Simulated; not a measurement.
A search over several starts for the lowest SCF solution of In(CNMe)H3 (C2H6InN) at the given spin, in a small basis.

```yaml
crystal:
  periodic: [false, false, false]
  atoms:
    - {symbol: In, position_ang: [0.000513, 0.005596, -2.637478]}
    - {symbol: C, position_ang: [-0.002317, 0.000178, -0.237949]}
    - {symbol: N, position_ang: [-0.000032, -0.002162, 0.930000]}
    - {symbol: C, position_ang: [-0.000313, -0.004923, 2.341319]}
    - {symbol: H, position_ang: [-1.035716, -0.015855, 2.711257]}
    - {symbol: H, position_ang: [0.508451, 0.896031, 2.713450]}
    - {symbol: H, position_ang: [0.526132, -0.897113, 2.709957]}
    - {symbol: H, position_ang: [1.726950, 0.007466, -2.839292]}
    - {symbol: H, position_ang: [-0.863065, 1.500049, -2.842161]}
    - {symbol: H, position_ang: [-0.860613, -1.489277, -2.849094]}
basis:
  gaussian: {orbitals: def2-SVP, initial_orbitals: start.molden}
hamiltonian: {xc: pbe0, dispersion: d4}
output: {orbitals: {seedname: orbitals}}
```

The file start.molden holds the orbitals of an earlier run on this structure, at another level or in another basis.

```sh
$ dft run in.yaml --threads 4 --pin off --events-out ev --progress --plain --max-ram 3916MiB
```

Output, abridged:

```
Functional definition: PBE0
  name "PBE0"
  cite "Adamo & Barone, J. Chem. Phys. 110, 6158 (1999) doi:10.1063/1.478522"
  cite "Perdew, Burke & Ernzerhof, Phys. Rev. Lett. 77, 3865 (1996) doi:10.1103/PhysRevLett.77.3865"
  parent pbe
  parameter a = 0.25
  parameter kappa = 0.804
  parameter beta = 0.06672455060314922
  exchange = (1 - a)*pbe_x(kappa = kappa, mu = beta*pi^2/3) + a*exact_x
  correlation = pbe_c(beta = beta)
1203 factors; their error is unknown
mean field evaluation 1: about -8826.0619 eV, gradient 3.4e0 eV
mean field evaluation 2: about -8826.0946 eV, gradient 3.7e-2 eV
mean field evaluation 4: about -8826.2090 eV, gradient 1.3e-4 eV
mean field evaluation 8: about -8823.8148 eV, gradient 3.1e1 eV
mean field evaluation 16: about -8826.2089 eV, gradient 2.1e-1 eV
mean field -8826.20900529 eV, -324.3571983252 hartree, gradient 1.9e-5 eV, S^2 0.000000; 1 other end points of the search recorded, 0 dependent functions left out
reference -8826.20904795 eV, -324.3571998928 hartree; 23, 23 occupied and 75, 75 virtual orbitals, 1203 factors
Total energy: -8826.34582197 eV, -324.3622262454 hartree
```

It took 1.3 s on 4 threads of Arm Neoverse V2 on a shared host.

In the def2 sets In takes a core potential; there is no spin–orbit coupling.
